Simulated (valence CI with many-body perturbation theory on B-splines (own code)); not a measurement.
Values are calculated unless marked as measured or tabulated.
# Es49+: magnetic and hyperfine properties of the levels

Level of theory: configuration interaction combined with many-body perturbation theory (CI+MBPT): four valence electrons over a frozen Dirac-Fock core [Kr] 4d10, radial functions for each j: 7 s, 7 p, 7 d, 7 f, 4 g, 2 h, with the one-electron correlation potential Σ1 (screened to all orders), the two-electron term Σ2, the three-electron term Σ3, Breit, model QED; selected single and double excitations, second order for the rest, scaled by the run's own slope (own B-spline code, finite nucleus).

No measured spectrum was set against this ion. As an estimate, large intervals hold to a few tenths of a per cent, small ones and those within an open d or f shell to about a per cent. The list stops below the first excitations out of the core.

A/g_I is the dipole constant over the nuclear g factor μ/I (μ in nuclear magnetons, uniformly magnetised nucleus), B/Q the quadrupole constant per barn. Both hold the static response of the core; the bare values leave it out. Large factors of s and p1/2 electrons are usually good to 5 to 10 %; those of open d and f shells near neutrality can be off by tens of per cent, and small factors of p3/2, d and f electrons come from cancelling terms and can be off by a factor of two or in sign, in half-filled shells by more. B is blank for J = 1/2, where it vanishes, and for nearly pure S terms. Energies count from the lowest level. Levels with J = 0 are left out.

Levels are named by their leading jj configuration (3d3/2^4 stands for four electrons in 3d with j = 3/2), which in mixed levels can hold well under half, so a name can repeat and another be missing. Letters in brackets count levels of one name in rising energy.

| Level | E (cm⁻¹) | g | A/g_I (MHz) | A/g_I bare | B/Q (MHz/b) | B/Q bare |
| --- | --- | --- | --- | --- | --- | --- |
| (4f5/2^4) J=4 | 0 | 0.768 | 17700 | 17200 | -13000 | -11900 |
| (4f5/2^4) J=2 | 49910 | 0.856 | 16900 | 16700 | 11400 | 10500 |
| (4f5/2^3 4f7/2) J=5 [a] | 144210 | 0.939 | 13500 | 13500 | -9180 | -8450 |
| (4f5/2^3 4f7/2) J=4 [a] | 174020 | 0.951 | 14100 | 14300 | -12600 | -11500 |
| (4f5/2^3 4f7/2) J=1 [a] | 184970 | 0.254 | 33100 | 30900 | 2640 | 2390 |
| (4f5/2^3 4f7/2) J=6 [a] | 187610 | 0.967 | 13200 | 13400 | -686 | -710 |
| (4f5/2^3 4f7/2) J=7 | 196450 | 0.984 | 13000 | 13300 | 8770 | 7820 |
| (4f5/2^3 4f7/2) J=3 [a] | 198830 | 0.956 | 14000 | 14200 | -11400 | -10300 |
| (4f5/2^3 4f7/2) J=2 [a] | 202170 | 0.771 | 18400 | 17900 | -5780 | -5170 |
| (4f5/2^3 4f7/2) J=8 | 202200 | 0.997 | 12800 | 13200 | 18500 | 16500 |
| (4f5/2^3 4f7/2) J=3 [b] | 208480 | 1.059 | 10500 | 11000 | 13500 | 12300 |
| (4f5/2^3 4f7/2) J=2 [b] | 219400 | 1.313 | 4800 | 6270 | -5110 | -4860 |
| (4f5/2^3 4f7/2) J=5 [b] | 238680 | 1.052 | 11100 | 11600 | 2140 | 1660 |
| (4f5/2^3 4f7/2) J=4 [b] | 267970 | 1.118 | 9430 | 10200 | 18800 | 17000 |
| (4f5/2^3 4f7/2) J=1 [b] | 290130 | 1.492 | -2550 | -803 | 4940 | 4450 |
| (4f5/2^3 4f7/2) J=4 [c] | 307560 | 1.095 | 10100 | 10800 | 2500 | 2140 |
| (4f5/2^3 4f7/2) J=6 [b] | 313110 | 1.043 | 11300 | 11800 | 11800 | 10600 |
| (4f5/2^2 4f7/2^2) J=6 [a] | 319320 | 1.017 | 11600 | 11900 | 2060 | 1770 |
| (4f5/2^3 4f7/2) J=5 [c] | 332410 | 1.130 | 9830 | 10700 | 27300 | 24700 |
| (4f5/2^3 4f7/2) J=2 [c] | 335550 | 1.277 | 4360 | 5540 | 12500 | 11300 |
| (4f5/2^3 4f7/2) J=3 [c] | 336510 | 1.157 | 8190 | 9050 | 1930 | 1620 |
| (4f5/2^2 4f7/2^2) J=7 [a] | 340560 | 1.045 | 11000 | 11400 | 1810 | 1520 |
| (4f5/2^2 4f7/2^2) J=8 [a] | 352160 | 1.060 | 10900 | 11400 | 9460 | 8350 |
| (4f5/2^2 4f7/2^2) J=4 [a] | 358770 | 0.996 | 12700 | 13100 | -12200 | -11000 |
| (4f5/2^2 4f7/2^2) J=5 [a] | 363240 | 1.066 | 9930 | 10400 | -3260 | -3100 |
| (4f5/2^2 4f7/2^2) J=2 [a] | 366740 | 0.975 | 12800 | 13000 | 2480 | 2160 |
| (4f5/2^2 4f7/2^2) J=3 [a] | 369660 | 0.955 | 13300 | 13400 | -9500 | -8610 |
| (4f5/2^2 4f7/2^2) J=1 [a] | 379070 | 1.010 | 12500 | 12900 | -1580 | -1480 |
| (4f5/2^2 4f7/2^2) J=2 [b] | 383460 | 1.297 | 3670 | 4880 | 807 | 728 |
| (4f5/2^2 4f7/2^2) J=9 | 385200 | 1.031 | 11500 | 11900 | 27700 | 25100 |
| (4f5/2^2 4f7/2^2) J=8 [b] | 388820 | 1.008 | 12000 | 12300 | 14600 | 13300 |
| (4f5/2^2 4f7/2^2) J=4 [b] | 392350 | 1.194 | 6460 | 7340 | 2260 | 1830 |
| (4f5/2^2 4f7/2^2) J=5 [b] | 399420 | 1.039 | 11800 | 12300 | -4270 | -3880 |
| (4f5/2^2 4f7/2^2) J=6 [b] | 401950 | 1.032 | 11400 | 11900 | 391 | 319 |
| (4f5/2^2 4f7/2^2) J=2 [c] | 401980 | 0.729 | 20500 | 20000 | 1260 | 1290 |
| (4f5/2^2 4f7/2^2) J=7 [b] | 412590 | 1.040 | 11600 | 12100 | 8470 | 7660 |
| (4f5/2^2 4f7/2^2) J=3 [b] | 413030 | 1.126 | 8150 | 8780 | 8600 | 7820 |
| (4f5/2^2 4f7/2^2) J=4 [c] | 414040 | 1.043 | 9790 | 10100 | 14600 | 13300 |

The run behind this needed 2.5 min on one thread of Intel Xeon at 2.3 GHz. The host was shared with other jobs.
